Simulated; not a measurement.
System: Li₂Cl₂, charge 0, multiplicity 1. SMILES: [Cl-].[Cl-].[Li+].[Li+]
Coordinates optimised at B3LYP-D3(BJ)/def2-TZVP:
```xyz
4

Li     1.2826     0.0224    -0.0051
Cl    -0.0311     1.7799    -0.0067
Li    -1.2826    -0.0224     0.0051
Cl     0.0311    -1.7799     0.0067
```

Computed values are from the program. Cores are frozen in the correlated levels unless marked. Open shells are spin-unrestricted. Spin-orbit coupling is left out. No relativistic terms. CBS marks a two-point X^-3 extrapolation of the correlation energy; Hartree-Fock from the larger set.

Task: What is the total energy at CCSD(T)/CBS(def2-TZVPPD,def2-QZVPPD)?

Result: -934.7232 Eh.

Task: What is the T1 diagnostic at CCSD/def2-QZVPPD?

Result: 0.004.

Task: What is the dipole moment at CCSD(T)/def2-SVPD?

Result: 0.00 D.

Task: What is the atomisation energy De at CCSD(T)/CBS(def2-TZVPPD,def2-QZVPPD)?

Result: 277.5 kcal/mol.
